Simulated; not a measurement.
Reactions of `[CH3][Al]([CH3])[CH2]Cl`.

Program: an electronic-structure code. Geometries: PBE0-D4/def2-TZVP. ΔE: electronic, gas phase. CBS: MP2 limit from def2 TZ/QZ plus the TZ coupled-cluster correction, frozen cores. This one scheme is used for every species, atoms too. Functionals use def2-TZVPP. Open shells (•) are unrestricted, without spin–orbit coupling. Spin–orbit coupling would lower the free atoms: a little for Al, C, Cl. def2 core potentials past Kr. Bonds to I are less sure, by a few kJ/mol each and by 10 to 20 or more in all where they break to atoms, as the def2 sets lack core-valence functions. One conformer a species, not always the lowest. Close contacts that the SMILES don't draw, and that count in the energies: Cl···Al 2.50 Å in `[CH3][Al]([CH3])[CH2]Cl`; Cl···Al 2.60 Å in `[CH3][Al]([OH])[CH2]Cl`; Cl···Al 2.55 Å in `[CH3][Al]([CH3])[O]BCl`.

```json
{"reaction": "`[CH3][Al]([CH3])[CH2]Cl` → `[CH3][Al]([CH3])[Cl]` + `[CH2]` (triplet)", "CCSD(T)/CBS(def2) (kJ/mol)": "?"}
{"reaction": "`[CH3][Al]([CH3])[CH2]Cl` + H₂O → `[CH3][Al]([OH])[CH2]Cl` + CH₄", "CCSD(T)/CBS(def2) (kJ/mol)": "-139"}
{"reaction": "`[CH3][Al]([CH3])[CH2]Cl` → Al• + 3 C• + Cl• + 8 H•", "CCSD(T)/CBS(def2) (kJ/mol)": "?"}
{"reaction": "`[CH3][Al]([CH3])[CH2]Cl` + NH₃ → `[CH3][Al]([CH3])[NH2]` + `CCl`", "CCSD(T)/CBS(def2) (kJ/mol)": "?"}
{"reaction": "`[CH3][Al]([CH3])[CH2]Cl` + H₂O → `[CH3][Al]([CH3])[CH2]O` + HCl", "CCSD(T)/CBS(def2) (kJ/mol)": "71"}
{"reaction": "`[CH3][Al]([CH3])[CH2]Cl` + `N=C=O` → `[CH3][Al]([CH3])[N]=C=O` + `CCl`", "CCSD(T)/CBS(def2) (kJ/mol)": "-148"}
{"reaction": "`[CH3][Al]([CH3])[CH2]Cl` + H–F → `[CH3][Al]([CH3])[CH2]F` + HCl", "CCSD(T)/CBS(def2) (kJ/mol)": "65"}
{"reaction": "`[CH3][Al]([CH3])[CH2]Cl` + HI → `ClCI` + `[CH3][AlH][CH3]`", "CCSD(T)/CBS(def2) (kJ/mol)": "68"}
{"reaction": "`[CH3][Al]([CH3])[CH2]Cl` + `OBCl` → `[CH3][Al]([CH3])[O]BCl` + `CCl`", "CCSD(T)/CBS(def2) (kJ/mol)": "-156"}
{"reaction": "`[CH3][Al]([CH3])[CH2]Cl` → `[CH2][Al]([CH3])[CH3]`• + Cl•", "CCSD(T)/CBS(def2) (kJ/mol)": "354"}
```

Q: Fill in the missing values. (An estimate is asked.)

A: Computed: `[CH3][Al]([CH3])[CH2]Cl` → `[CH3][Al]([CH3])[Cl]` + `[CH2]` (triplet): +242.2 kJ/mol; `[CH3][Al]([CH3])[CH2]Cl` → Al• + 3 C• + Cl• + 8 H•: +4638.9 kJ/mol; `[CH3][Al]([CH3])[CH2]Cl` + NH₃ → `[CH3][Al]([CH3])[NH2]` + `CCl`: -87.2 kJ/mol.

Largest T1 diagnostic: 0.018, for Al•.

Wall-clock times of runs on species here (2 to 14 atoms): PBE0-D4/def2-TZVPP single point (21 runs), 0.15 to 5 s each on 2 to 4 threads, plus one NVIDIA H100 GPU for one of the runs; CCSD(T)/def2-TZVPP single point (21 runs), 0.25 s to 14 min each on 2 to 4 threads, plus one NVIDIA H100 GPU for one of the runs; PBE0-D4/def2-TZVP relaxation (21 runs), 0.65 s to 2.2 min each on 2 to 4 threads, plus one NVIDIA H100 GPU for one of the runs; PBE0-D4/def2-TZVP vibrational analysis (18 runs), 0.8 s to 4.5 min each on 2 to 4 threads. They ran on various AMD EPYC, Arm Neoverse and Intel Xeon processors (where recorded). Some hosts and some GPUs were shared, and the program was a development build.
